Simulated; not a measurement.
Q: All-electron atom: Fl in [Rn] 5f14 6d8.5 7s2 7p3.5 (fractional occupations, a model configuration). Calculated with a radial shooting solver on a logarithmic mesh with Libxc functionals: scalar-relativistic Kohn-Sham, r2SCAN, spin-polarised, spherical densities, finite nucleus; open shells are filled with parallel spins first (spin-orbit coupling, left out, can overturn this in heavy ions); meta-GGA in the generalised Kohn-Sham scheme; Fermi nuclear charge, rms radius 6.1 fm (estimated from 0.836 A^(1/3) + 0.57 fm). Some entries of the table are withheld. Estimate them.

orbital  occ.  eigenvalue (hartree)  <r> (bohr)  r(max) (bohr)
1s up       1             -7424.598    0.009467       0.005005
1s down     1             -7424.597    0.009467       0.005005
2s up       1             -1527.230     0.03978        0.03306
2s down     1             -1527.226     0.03978        0.03306
2p up       3             -1131.866     0.04059        0.03107
2p down     3             -1131.861     0.04059        0.03107
3s up       1             -412.1618      0.1041        0.09611
3s down     1             -412.1605      0.1041        0.09611
3p up       3             -306.7725      0.1145         0.1053
3p down     3             -306.7711      0.1145         0.1053
3d up       5             -245.0598      0.1060        0.08761
3d down     5             -245.0569      0.1060        0.08761
4s up       1             -119.4135      0.2221         0.2134
4s down     1             -119.4099      0.2221         0.2134
4p up       3             -85.29503      0.2507         0.2403
4p down     3             -85.29258      0.2507         0.2404
4d up       5             -61.74010      0.2593         0.2434
4d down     5             -61.73677      0.2593         0.2434
4f up       7             -40.23718      0.2458         0.2051
4f down     7             -40.23357      0.2458         0.2051
5s up       1             -31.81414      0.4384         0.4253
5s down     1             -31.80353      0.4385         0.4253
5p up       3             -20.49338      0.5088         0.4891
5p down     3             -20.48494      0.5088         0.4891
5d up       5             -11.83646      0.5720         0.5368
5d down     5             -11.82879      0.5719         0.5368
6s up       1              -6.30407      0.8853         0.8369
6s down     1              -6.27909      0.8837         0.8360
5f up       7              -3.92771      0.6721         0.5874
5f down     7              -3.91598      0.6712         0.5874
6p up       3              -3.15990       1.103          1.015
6p down     3              -3.11844       1.100          1.014
6d up       5              -0.85559       1.501            (1)
6d down   3.5              -0.80087       1.489            (2)
7s up       1              -0.73681       2.106          1.855
7s down     1              -0.65953       2.071          1.837
7p up       3              -0.20493       3.144          2.634
7p down   0.5              -0.12238       3.351          2.658

A: 
(1) 6d up r(max) (bohr): 1.279
(2) 6d down r(max) (bohr): 1.275

Run time: the run behind this needed 0.31 s on one thread (processor not recorded).
